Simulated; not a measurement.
The numbers below are computed, except where a source is named.
Sm IV, 59 electrons, occupied as [Xe] 4f5. Level of theory: Dirac Kohn-Sham, PBE, spin-unpolarised, spherical densities, point nucleus; open shells are shared between the two j in proportion to 2j + 1 (a radial shooting solver on a logarithmic mesh with Libxc functionals).

Unscreened Slater integrals over Kohn-Sham orbitals (eV). Large and small components are both included.

integral          value
F0(4f7/2,4f7/2)  27.800
F2(4f7/2,4f7/2)  13.038
F4(4f7/2,4f7/2)  8.1433
F6(4f7/2,4f7/2)  5.8479
F0(4f7/2,4f5/2)  27.952
F2(4f7/2,4f5/2)  13.113
F4(4f7/2,4f5/2)  8.1919
G2(4f7/2,4f5/2)  13.088
G4(4f7/2,4f5/2)  8.1769
G6(4f7/2,4f5/2)  5.8726
F0(4f7/2,5p3/2)  18.108
F2(4f7/2,5p3/2)  6.4316
G2(4f7/2,5p3/2)  3.4608
G4(4f7/2,5p3/2)  2.6613
F0(4f7/2,5p1/2)  18.864
G4(4f7/2,5p1/2)  2.9895
F0(4f5/2,4f5/2)  28.105
F2(4f5/2,4f5/2)  13.192
F4(4f5/2,4f5/2)  8.2420
F0(4f5/2,5p3/2)  18.148
F2(4f5/2,5p3/2)  6.3944
G2(4f5/2,5p3/2)  3.3988
G4(4f5/2,5p3/2)  2.6208
F0(4f5/2,5p1/2)  18.909
G2(4f5/2,5p1/2)  3.8673
F0(5p3/2,5p3/2)  15.223
F2(5p3/2,5p3/2)  8.2432
F0(5p3/2,5p1/2)  15.601
G2(5p3/2,5p1/2)  8.3732
F0(5p1/2,5p1/2)  16.019

Run time: the calculation behind this took 0.17 s of wall time on one thread (processor not recorded).
